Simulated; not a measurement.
Species: the fermium ion Fm4+. Configuration: [Rn] 5f10.

Calculated with a radial shooting solver on a logarithmic mesh with Libxc functionals: Dirac Kohn-Sham, PBE, spin-unpolarised, spherical densities, point nucleus; open shells fill j = l - 1/2 first.

Energy parts (hartree):
| part | energy |
|---|---|
| total | -34920.0624 |
| kinetic | 45296.5495 |
| electron-nucleus | -92347.9813 |
| Hartree | 12691.2979 |
| exchange-correlation | -559.9285 |

Orbitals (lengths in bohr, moments of r in powers of bohr; <r^-3> diverges for s and p1/2):
orbital  occ.  eigenvalue (hartree)  <r^-3>      <r>      <r^2>  small-component weight
1s1/2       2             -5241.010       -  0.01196  0.0002039                1.56e-01
2s1/2       2             -1012.577       -  0.04936   0.002964                3.74e-02
2p1/2       2             -978.3251       -  0.03949   0.002003                3.75e-02
2p3/2       4             -763.1111   48050  0.05089   0.003160                3.05e-02
3s1/2       2             -263.4479       -   0.1292    0.01928                1.30e-02
3p1/2       2             -248.0083       -   0.1208    0.01718                1.29e-02
3p3/2       4             -197.3323   12370   0.1412    0.02321                1.08e-02
3d3/2       4             -173.9792    2220   0.1211    0.01723                1.07e-02
3d5/2       6             -164.2642    1619   0.1270    0.01880                1.03e-02
4s1/2       2             -71.52104       -   0.2787    0.08791                4.86e-03
4p1/2       2             -64.42304       -   0.2759    0.08685                4.75e-03
4p3/2       4             -50.66449    3419   0.3147     0.1126                3.95e-03
4d3/2       4             -39.72488   586.5   0.3084     0.1096                3.74e-03
4d5/2       6             -37.28776   414.9   0.3195     0.1173                3.55e-03
4f5/2       6             -22.87427   107.6   0.3022     0.1061                3.21e-03
4f7/2       8             -22.19733   99.50   0.3075     0.1097                3.13e-03
5s1/2       2             -17.77015       -   0.5665     0.3590                1.69e-03
5p1/2       2             -14.85378       -   0.5838     0.3829                1.58e-03
5p3/2       4             -11.28528   881.8   0.6648     0.4962                1.28e-03
5d3/2       4              -7.07732   130.2   0.7254     0.5973                1.07e-03
5d5/2       6              -6.54778   90.34   0.7526     0.6430                1.00e-03
5f5/2       6              -1.91598   13.44    1.015      1.227                5.72e-04
5f7/2       4              -1.83531   12.11    1.041      1.293                5.47e-04
6s1/2       2              -3.84811       -    1.225      1.672                4.29e-04
6p1/2       2              -2.94931       -    1.345      2.025                3.53e-04
6p3/2       4              -2.33313   145.1    1.570      2.756                2.59e-04
6d3/2       0              -1.32420   13.43    2.064      4.808                1.44e-04
6d5/2       0              -1.27037   9.190    2.146      5.190                1.34e-04
7s1/2       0              -1.25686       -    2.718      8.174                9.65e-05

The highest occupied level is 5f7/2 at -49.941 eV. The density falls to 0.001 e/bohr^3 at r = 3.18 bohr. Summed over all electrons, <r^2> = 44.49 bohr^2, which gives a Langevin (diamagnetic) susceptibility term of -35.2 x 10^-6 cm^3/mol. For comparison, the ionisation energy in NIST's Atomic Spectra Database is 55 eV (theoretical). In exact Kohn-Sham theory the highest level is minus the ionisation energy, but local and semilocal functionals leave it too shallow, through self-interaction and a potential that decays too fast; potentials with the right tail come closer.

Beside tabulated values, note that spin-unpolarised runs miss the spin-polarisation part of the exchange energy of open shells.

Timing: the run behind this needed 0.26 s of wall time on one thread (processor not recorded).
